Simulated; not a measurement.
The numbers below are computed, except where a source is named.
The aluminium ion Al4+, configuration [He] 2s2 2p5.

Code: a radial shooting solver on a logarithmic mesh with Libxc functionals. Model: scalar-relativistic Kohn-Sham, PBE, spin-polarised, spherical densities, finite nucleus; open shells are filled with parallel spins first; Fermi nuclear charge, rms radius 3.061 fm.

Energy parts (hartree):
part                      energy
total                 -236.29875
kinetic                236.82907
electron-nucleus      -542.23898
Hartree                 85.72107
exchange-correlation   -16.60991

Orbitals (lengths in bohr, moments of r in powers of bohr; <r^-3> diverges for s and p1/2; r(max) is where P^2 peaks; r(90%) holds 90 % of the orbital's charge):
| orbital | occ. | eigenvalue (hartree) | <r^-3> | r(max) | r(90%) | <r> |
|---|---|---|---|---|---|---|
| 1s up | 1 | -58.47770 | - | 0.07836 | 0.215 | 0.1202 |
| 1s down | 1 | -58.42441 | - | 0.07833 | 0.215 | 0.1201 |
| 2s up | 1 | -6.52955 | - | 0.4871 | 0.944 | 0.6021 |
| 2s down | 1 | -6.42173 | - | 0.4885 | 0.950 | 0.6053 |
| 2p up | 3 | -5.15116 | 39.79 | 0.4147 | 0.940 | 0.5637 |
| 2p down | 2 | -5.03324 | 39.26 | 0.4170 | 0.950 | 0.5687 |
| 3s up | 0 | -1.78246 | - | 1.611 | 2.63 | 1.789 |
| 3s down | 0 | -1.76253 | - | 1.622 | 2.65 | 1.802 |

The highest occupied level is 2p down at -136.96 eV. The electron density at the nucleus is 1507 e/bohr^3 (large components only). Summed over all electrons, <r^2> = 2.907 bohr^2, which gives a Langevin (diamagnetic) susceptibility term of -2.3 x 10^-6 cm^3/mol. The density falls to 0.001 e/bohr^3 at r = 1.84 bohr.

Run on one thread of a shared host, so times are rough (AMD EPYC 7R43 64-Core Processor): 0.1 s of CPU time, 0.1 s wall, 18 iterations on 2189 mesh points.
